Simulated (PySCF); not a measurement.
An unknown is described by computed data only.

Elements present: C, H and O. Monoisotopic mass: 142.0994 u.

* 13C NMR: chemical shifts (computed TMS as zero) by class: 173.5 (1 C), 72.0 (1 C), 33.3 (2 C), 27.6 (1 C), 26.7 (2 C), 22.4 (1 C) ppm [GIAO PBE0/pcSseg-1]
* NMR, other nuclei: isotropic shieldings of nuclei other than C and H, by class: -113 (1 O), 95 (1 O) ppm [GIAO PBE0/pcSseg-1]
* UV, strongest line: among the 10 lowest singlet transitions: S3 at 8.01 eV (155 nm, f = 0.147) [TDDFT CAM-B3LYP/def2-SVPD]
* UV, first state: lowest singlet excitation: 5.95 eV (208 nm, f = 0.001) [TDDFT CAM-B3LYP/def2-SVPD]
* Rotational structure: rotational constants A, B, C: 3.095, 0.728, 0.654 GHz [PBE0-D3(BJ)/def2-SVP]
* Valence photoelectron: vertical ionisation energy: 10.13 eV [ΔSCF CAM-B3LYP/def2-SVPD]

Electronic properties: PySCF, gas phase, density fitting. Levels stand in brackets. One conformer (not necessarily the lowest) at the PBE0-D3(BJ)/def2-SVP geometry, without solvent, vibrations or thermal averaging. NMR classes are plain means over equivalent atoms (diastereotopic ones count apart unless rotation or inversion swaps them), as if these changed places fast.

Question: Which formula fits the mass and the elements?

Answer: C8H14O2 (calculated 142.0994). No other formula that holds each of these elements comes within 0.0003 u with a fitting electron parity and a possible valence count.

Question: Give a SMILES that accounts for the data.

Answer: Numbering: `[CH3:1][C:2](=[O:3])[O:4][CH:5]1[CH2:6][CH2:7][CH2:8][CH2:9][CH2:10]1`. Its formula, C8H14O2, gives 2 degrees of unsaturation: 1 ring and 1 π bond in the structure found. 8 carbons fall into 6 classes; from least to most shielded: ester carbonyl carbon [C2] (173.5 ppm), ring sp3 carbon bound to oxygen [C5] (72.0 ppm), ring CH2 carbon [C6/C10] (33.3 ppm, 2 C), ring CH2 carbon [C8] (27.6 ppm), ring CH2 carbon [C7/C9] (26.7 ppm, 2 C), methyl carbon next to a carbonyl [C1] (22.4 ppm). The other shieldings belong to: -113 ppm, ester carbonyl oxygen [O3]; 95 ppm, ester single-bonded oxygen [O4]. The first electron is taken from the HOMO, whose largest Löwdin shares are 0.57 on the ester carbonyl oxygen, 0.10 on the ester single-bonded oxygen, 0.07 on the ester carbonyl carbon and 0.07 on the methyl carbon next to a carbonyl. The optimised geometry has point group C1 and is an asymmetric top. Structure: `CC(=O)OC1CCCCC1`. Computed isomers that give other values at the same levels: `CC/C(C)=C(/C)OC(C)=O` (rotational constant A: 1.762 GHz; this holds for the one conformer computed); `C[C@@H]1CCCC[C@@H]1OC=O` (rotational constant A: 1.902 GHz; this holds for the one conformer computed). The assignments are read from this structure; whether some other isomer fits the data as well wasn't checked.

Wall-clock times with 24 atoms in the input: PBE0/pcSseg-1 NMR shielding, 54 s; PBE0-D3(BJ)/def2-SVP geometry optimisation (3 runs), 99 s to 7.4 min each; TDDFT CAM-B3LYP/def2-SVPD, 9.7 min. They ran on one thread (processor not recorded). The times give a sense of scale, and aren't a controlled comparison.
